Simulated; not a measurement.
The same group exchange along the group B, Al, Ga, In.

Gas-phase electronic energies from the program, PBE0-D4/def2-TZVP geometries. CCSD(T)/CBS is the MP2 limit (def2-TZVPP, def2-QZVPP) plus CCSD(T) − MP2 in def2-TZVPP, frozen cores. This one scheme is used for every species. DFT in def2-TZVPP. Elements past krypton have def2 core potentials. For Br, Ga, In outer-core shells are correlated without core-valence functions, which leaves a few kJ/mol of doubt a bond. Scalar relativity is left out up to krypton. One conformer a species, not always the lowest.

```
                                                               reaction  ωB97X-V (kJ/mol)  r2SCAN-D4 (kJ/mol)  CCSD(T)/CBS(def2) (kJ/mol)
                    `COB(O)F` + `FC(F)(F)Br` → `COB(O)Br` + `FC(F)(F)F`                14                  16                          16
`C[O][Al]([OH])[F]` + `FC(F)(F)Br` → `C[O][Al]([OH])[Br]` + `FC(F)(F)F`               -32                 -30                         -25
`C[O][Ga]([OH])[F]` + `FC(F)(F)Br` → `C[O][Ga]([OH])[Br]` + `FC(F)(F)F`               -96                 -96                         -95
`C[O][In]([OH])[F]` + `FC(F)(F)Br` → `C[O][In]([OH])[Br]` + `FC(F)(F)F`              -130                -129                        -130
```

Largest T1 diagnostic: 0.017, for `C[O][In]([OH])[F]`.

Wall times of runs on species here (5 to 9 atoms): PBE0-D4/def2-TZVPP single point (10 runs), 1.4 to 11 s each on 2 to 4 threads; PBE0-D4/def2-TZVP vibrational analysis (9 runs), 22 s to 9.2 min each on 2 to 4 threads, plus one NVIDIA H100 GPU for one of the runs. They ran on various AMD EPYC, Arm Neoverse and Intel Xeon processors (where recorded). Some hosts and some GPUs were shared, and the program was a development build.
